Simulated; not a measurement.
The gradient vanishes at this geometry of GeHCl.

```xyz
3

Ge     0.0000     0.7529     0.3325
H      0.0000    -0.5897     1.2365
Cl     0.0000    -0.3625    -1.5690
```
Charge 0, spin multiplicity 1.

A frequency calculation with PBE-D3(BJ)/def2-TZVP, restricted as run follows. What does it show?

Minimum. Vibrational wavenumbers (cm⁻¹): 386, 692, 1818. The finite-difference Hessian keeps the D3 coordination weights fixed.
